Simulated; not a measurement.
Cf3+, configuration [Hg] 5f9 6p5 6f1 (not the ground configuration). Calculated with a radial shooting solver on a logarithmic mesh with Libxc functionals: scalar-relativistic Kohn-Sham, PBEsol, spin-polarised, spherical densities, point nucleus; open shells are filled with parallel spins first (spin-orbit coupling, left out, can overturn this in heavy ions).

Radial electron density D(r) = 4 pi r^2 rho(r):

```
   r/bohr * D(r) (the largest magnitude, 194, reaches the edge; | marks zero)
 0.002602 |                        *
 0.003583 |                               *
 0.004974 |                                     *
  0.00685 |                                        *
 0.009509 |                                       *
   0.0131 |                                    *
  0.01818 |                                    *
  0.02503 |                                            *
  0.03475 |                                                      *
  0.04824 |                                                   *
  0.06644 |                                           *
  0.09223 |                                                  *
    0.127 |                                                  *
   0.1763 |                                  *
   0.2428 |                                      *
   0.3371 |                               *
   0.4642 |              *
   0.6444 |            *
   0.8874 |        *
    1.232 |    *
    1.696 | *
    2.355 *
    3.269 *
    4.502 *
    6.249 *
    8.606 *
    11.95 *
```

D(r) has 4 maxima, at r = 0.00748, 0.0386, 0.109, 0.263 bohr, and minima at 0.0156, 0.0681, 0.189 bohr, inside which lie 1.83, 10.74, 30.18 electrons.

Cost: the run behind this took 0.39 s of wall time on one thread of Arm Neoverse V2. The host was shared, so the time is rough.
